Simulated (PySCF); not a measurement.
Computed vibrations of Ra(NC)2

Ra(NC)2 (singlet). PySCF 2.14.0, RKS PBE0, Ra CRENBL with ECP78, N def2-SVP, C def2-SVP; non-relativistic Hamiltonian with scalar-relativistic core potentials where named; density fitting; no spin-orbit coupling. Central differences of gradients.

```xyz
5

Ra    0.0000    0.0000   -0.2841
N     2.2126    0.0000    1.0240
C     3.3022    0.0000    1.4805
N    -2.2126    0.0000    1.0240
C    -3.3022    0.0000    1.4805
```

Run from Python with OMP_NUM_THREADS=2. Where DIIS fails, smearing, a level shift and second-order steps follow.
It took 25 s on 2 threads of Arm Neoverse V1, on a shared host.

Task: What are the harmonic wavenumbers and infrared intensities?

Result: Modes are labelled in C2v; negative numbers are unstable modes, those under 60 cm⁻¹ near the noise; a finer grid moves soft modes by up to 10 cm⁻¹.
```tsv
cm⁻¹	km/mol	symmetry
31	21.5	a1
48	0.6	b1
56	0.0	a2
62	0.5	b2
102	2.8	a1
309	163.9	b2
316	41.9	a1
2166	458.8	b2
2172	82.0	a1
```

Task: Is this a minimum?

Result: Yes, within the noise of the softest modes. Ideal gas at 298.15 K and 1 bar: S = 399.3 J/(mol K), Cp = 88.4 J/(mol K), H − H(0 K) = 22.7 kJ/mol (rigid rotor, harmonic modes, spin degeneracy alone; the modes under 60 cm⁻¹ make these uncertain).
